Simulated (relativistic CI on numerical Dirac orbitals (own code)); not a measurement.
Inner-shell lines of Fm⁹¹⁺

Method of calculation: Dirac-Coulomb-Breit CI, separate exchange-only KLI orbitals for each configuration, model QED (radiative potential, 1s self-energy scaled to tabulated hydrogen-like ionisation energies), valence Slater integrals scaled by 0.9 (own radial code, finite nucleus).

Configurations in the expansion: 1s2 2s2 2p5, 1s 2s2 2p6, 1s 2s2 2p5 3p, 1s2 2s 2p6, 1s 2s 2p6 3p. Levels of other configurations are missing.

The table holds the strongest lines. The upper levels have an inner-shell vacancy. Auger decay, open to those above the ionisation limit, is not computed, and radiative decays to configurations outside the model are missing too. Absolute energies can be off by a few tenths of a per cent, and at this charge the scaling can make term splittings too narrow, so close lines can change order. LS names give the leading component, which can be well under half, for lower levels too. Brackets number the levels in order of energy.

```csv
λ (Å),Upper,Lower,A (s⁻¹),gA (s⁻¹)
0.107056,1s 2s2 2p6 2S_1/2 [4],1s2 2s2 2p5 2P°_1/2 [2],6.23e+16,1.25e+17
0.101809,1s 2s2 2p6 2S_1/2 [4],1s2 2s2 2p5 2P°_3/2 [1],9.64e+16,1.93e+17
0.0902968,1s 2s 2p6 3p 4P°_3/2 [19],1s2 2s 2p6 2S_1/2 [3],8.04e+15,3.21e+16
0.0902945,1s 2s2 2p5 3p 2D_5/2 [5],1s2 2s2 2p5 2P°_3/2 [1],8.21e+15,4.93e+16
0.0902819,1s 2s2 2p5 3p 4P_3/2 [6],1s2 2s2 2p5 2P°_3/2 [1],5.50e+15,2.20e+16
0.0902534,1s 2s2 2p5 3p 2P_1/2 [7],1s2 2s2 2p5 2P°_3/2 [1],8.41e+15,1.68e+16
0.0901533,1s 2s2 2p5 3p 4D_3/2 [16],1s2 2s2 2p5 2P°_1/2 [2],8.25e+15,3.30e+16
0.0900967,1s 2s 2p6 3p 2P°_1/2 [21],1s2 2s 2p6 2S_1/2 [3],5.95e+15,1.19e+16
0.090026,1s 2s2 2p5 3p 4D_1/2 [18],1s2 2s2 2p5 2P°_1/2 [2],7.52e+15,1.50e+16
0.0891487,1s 2s2 2p5 3p 2P_3/2 [10],1s2 2s2 2p5 2P°_3/2 [1],9.29e+15,3.72e+16
0.0891446,1s 2s 2p6 3p 2P°_3/2 [27],1s2 2s 2p6 2S_1/2 [3],1.08e+16,4.31e+16
0.089143,1s 2s2 2p5 3p 4P_5/2 [11],1s2 2s2 2p5 2P°_3/2 [1],6.76e+15,4.05e+16
0.0891377,1s 2s 2p6 3p 2P°_1/2 [28],1s2 2s 2p6 2S_1/2 [3],1.76e+16,3.51e+16
0.0891292,1s 2s2 2p5 3p 2P_1/2 [12],1s2 2s2 2p5 2P°_3/2 [1],1.47e+16,2.94e+16
0.0891118,1s 2s2 2p5 3p 2D_5/2 [13],1s2 2s2 2p5 2P°_3/2 [1],1.08e+16,6.47e+16
0.0891048,1s 2s2 2p5 3p 2P_3/2 [14],1s2 2s2 2p5 2P°_3/2 [1],8.38e+15,3.35e+16
0.0890011,1s 2s2 2p5 3p 2D_3/2 [23],1s2 2s2 2p5 2P°_1/2 [2],1.01e+16,4.04e+16
0.088996,1s 2s2 2p5 3p 2P_1/2 [24],1s2 2s2 2p5 2P°_1/2 [2],1.77e+16,3.54e+16
0.088961,1s 2s 2p6 3p 2P°_3/2 [29],1s2 2s 2p6 2S_1/2 [3],6.86e+15,2.75e+16
0.0889018,1s 2s2 2p5 3p 2D_3/2 [25],1s2 2s2 2p5 2P°_1/2 [2],7.54e+15,3.02e+16
```

Time and hardware: the calculation behind this took 0.32 s on one thread (processor not recorded).
